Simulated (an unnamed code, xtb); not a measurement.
**Isomers of C2H8NSb in order of energy**

9 gas-phase structures of C2H8NSb, found in a search over its isomers (lower ones may exist). Each was relaxed with GFN2-xTB; where two conformers were screened, the lower at r2SCAN-D4/def2-SVP is listed:

A. a singlet given by its coordinates
B. `NC[CH2][SbH2]`, a singlet
C. `C[NH][SbH][CH3]`, a singlet
D. `[CH3][Sb]([CH3])[NH2]`, a singlet
E. `CN[CH2][SbH2]`, a singlet
F. `C[C@H](N)[SbH2]`, a singlet
G. `CC[NH][SbH2]`, a singlet
H. `C[CH2][SbH][NH2]`, a singlet
I. `C[N](C)[SbH2]`, a singlet

A (Å):

| atom | x (Å) | y (Å) | z (Å) |
| --- | --- | --- | --- |
| C | -0.3328 | 0.8397 | 0.3223 |
| C | -1.0609 | 0.4867 | -0.9615 |
| N | -0.7493 | -0.8770 | -1.3604 |
| Sb | 1.5500 | -1.1337 | -2.1595 |
| H | -0.6567 | 0.1930 | 1.1360 |
| H | -0.5332 | 1.8716 | 0.5961 |
| H | 0.7375 | 0.7125 | 0.1805 |
| H | -2.1429 | 0.6303 | -0.8298 |
| H | -0.7239 | 1.1379 | -1.7702 |
| H | -1.3070 | -1.1542 | -2.1589 |
| H | -0.9384 | -1.5263 | -0.6042 |
| H | 0.9460 | -0.0805 | -3.4419 |

Close contacts (Å): C1–C2 1.52, C2–N3 1.45, N3–Sb4 2.45, C1–H5 1.09, C1–H6 1.09, C1–H7 1.09, C2–H8 1.10, C2–H9 1.09, N3–H10 1.01, N3–H11 1.01, Sb4–H12 1.77.

Q: Make a reasoned guess at their ranking by r2SCAN-D4/def2-SVP single-point energy.

A: Calculated order at r2SCAN-D4/def2-SVP: D (0.0), H (26.0), G (55.1), B (57.7), C (58.0), F (63.1), E (77.2), A (79.8), I (83.1) kJ/mol. Less than 1 kcal/mol parts G and B; B and C; E and A; A and I, so the order within those pairs means little.

Energies above the lowest of each column, in kJ/mol; the last columns are at B3LYP-D3(BJ)/def2-SVP geometries and were run for some of them only (a dash: not run or not comparable):

```
structure  GFN2-xTB  HF/STO-3G  r2SCAN-D4/def2-SVP  B3LYP-D3(BJ)/def2-SVP  CCSD(T)/def2-SVP + ΔMP2/def2-TZVPP
        D       4.8        0.0                 0.0                    0.0                                 0.0
        H       5.5       47.5                26.0                   22.3                                36.6
        G       0.2       81.5                55.1                   49.9                                   –
        B      60.1      100.8                57.7                   56.6                                   –
        C      10.8       57.3                58.0                   47.1                                   –
        F      49.0      108.4                63.1                      –                                   –
        E      50.1      122.6                77.2                      –                                   –
        A      52.1      216.7                79.8                      –                                   –
        I       0.0       97.4                83.1                      –                                   –
```

CCSD(T)/def2-SVP + ΔMP2/def2-TZVPP puts D lowest of those it was run on; GFN2-xTB picks I. Flexible structures stand in one conformer each, not always the lowest. Frequencies (B3LYP-D3(BJ)/def2-SVP) were run for D, H alone. The ΔMP2 step shifts differences by up to 19.2 kJ/mol, which makes them less sure. Atoms past krypton carry core potentials in the def2 sets, without spin–orbit terms. ΔMP2 is the change of the MP2 energy from the smaller to the larger basis.

Over these structures GFN2-xTB departs from r2SCAN-D4/def2-SVP by 21.4 kJ/mol on average once a common shift is removed. The r2SCAN-D4/def2-SVP energy: about 3.3 s on a shared host (unnamed code).

Hardware used for the timed runs behind this: 2 threads of Intel Xeon Platinum 8259CL (Skylake/Cascade Lake). The machines were shared with other jobs. The unnamed code was a development build.
